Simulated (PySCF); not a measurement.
Compound: C3H7BO2.
SMILES with atom numbers: `[BH2:1][CH:2]1[O:3][CH2:4][CH2:5][O:6]1` (hydrogens: H7, H8 on B1; H9 on C2; H10, H11 on C4; H12, H13 on C5)

Jobs on this species (13 atoms, 46 electrons) with PySCF (density fitting). Hardware of each: one thread, Arm Neoverse N1 (aarch64), no GPU (shared host). Other jobs ran on the host; a repeat could differ by tens of per cent or more. Peak memory is the resident size of the whole Python process, interpreter and libraries included.

```tsv
level and settings	work	basis functions	SCF cycles	wall time	peak memory
OPBE/pcSseg-1	shieldings, ring-centre shieldings	137	?	?	?
PBE0-D3(BJ)/def2-SVP, grid level 1	geometry optimisation from a GFN2-xTB start shaken at random	119	?	?	?
wB97X-D/pcSseg-1	shieldings, ring-centre shieldings	137	13	25 s	0.72 GiB
BLYP/pcSseg-1	shieldings, ring-centre shieldings	137	14	26 s	0.70 GiB
PBE0/IGLO-III	shieldings, ring-centre shieldings, charges and field gradients	280	13	63 s	1.1 GiB
B97-D/pcSseg-1	shieldings, ring-centre shieldings	137	14	26 s	0.70 GiB
LC-wPBE/pcSseg-1	shieldings, ring-centre shieldings	137	14	34 s	0.72 GiB
PBE0/aug-cc-pVDZ	shieldings, ring-centre shieldings, charges and field gradients	201	13	40 s	0.89 GiB
PBE0/def2-SVP	shieldings, ring-centre shieldings, charges and field gradients	119	13	17 s	0.64 GiB
```

Fill in the missing figures.

- OPBE/pcSseg-1; shieldings, ring-centre shieldings: 26 s, 0.70 GiB, 14 SCF cycles
- PBE0-D3(BJ)/def2-SVP, grid level 1; geometry optimisation from a GFN2-xTB start shaken at random: 84 s, 0.50 GiB, 67 SCF cycles

What do all jobs in the table cost together?

About 5.7 min; the longest takes about 25 % of that, and about 4.9 times as long as the shortest.
